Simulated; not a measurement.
`[F][In]([F])[F]` + `C[CH2][Ga]([F])[F]` → `C[CH2][In]([F])[F]` + `[F][Ga]([F])[F]` at 700 K and 1 bar (redistribution).

Isolated molecules relaxed with PBE0-D4/def2-TZVP; ΔE leaves out vibrations. CBS: MP2 limit from def2 TZ/QZ plus the TZ coupled-cluster correction, frozen cores. Elements past krypton have def2 core potentials. For Ga, In outer-core shells are correlated without core-valence functions, which leaves a few kJ/mol of doubt a bond. Scalar relativity is left out up to krypton. Each species was taken in one conformer, which may not be the lowest.

| species | CCSD(T)/CBS energy (Eh) | H − E (kJ/mol) | S (J/(mol·K)) |
| --- | --- | --- | --- |
| `[F][In]([F])[F]` | -489.26665 | 60.7 | 374.4 |
| `C[CH2][Ga]([F])[F]` | -2202.73789 | 257.3 | 478.1 |
| `C[CH2][In]([F])[F]` | -468.57870 | 256.7 | 498.3 |
| `[F][Ga]([F])[F]` | -2223.43412 | 61.6 | 355.2 |

H − E and S are ideal-gas, rigid-rotor, harmonic terms from PBE0-D4/def2-TZVP, for one conformer and one mirror image of each species. 1 Eh = 2625.50 kJ/mol, R = 8.31446 J/(mol·K).

Question: By hand: ΔE, ΔH, ΔS and ΔG.

Answer: ΔE = (-468.57870) + (-2223.43412) − (-489.26665) − (-2202.73789) = -0.00828 Eh = -21.7 kJ/mol. Δ(H − E) = 256.7 + 61.6 − 60.7 − 257.3 = 0.3, so ΔH = -21.4 kJ/mol. ΔS = 498.3 + 355.2 − 374.4 − 478.1 = 1.0 J/(mol·K). ΔG = -21.4 − 700 × (1.0)/1000 = -22.1 kJ/mol.

Question: By hand: the equilibrium constant, and the temperature at which ΔG would vanish if ΔH and ΔS stayed fixed.

Answer: log₁₀ K = −ΔG/(RT ln 10) = 1.6. ΔH and −TΔS have one sign here, so there is no such temperature.

The number of gas molecules stays the same, so ΔS is small and ΔH decides. A doubt of 5 kJ/mol in ΔE shifts log₁₀ K by 0.4 here. Other conformers and mirror images would add mixing entropy, several J/(mol·K) or more a flexible species. Modes under 60 cm⁻¹, often nearly free rotors, make the harmonic entropy too high. These are equilibria of isolated gas molecules and say nothing of rates. Largest T1 diagnostic: 0.018 (customary marks: 0.02 for closed shells, 0.045 for open ones).

ΔS is within the doubt of such terms, so its sign, and with it that verdict, could turn.

Wall times of runs on species here (4 to 10 atoms): PBE0-D4/def2-TZVP relaxation (4 runs), 4.5 to 65 s each; PBE0-D4/def2-TZVP vibrational analysis (4 runs), 17 s to 2.6 min each. They ran on 2 to 4 threads of Arm Neoverse V1 or Arm Neoverse V2 (where recorded). Some hosts were shared, so the times are rough. The program was a development build.
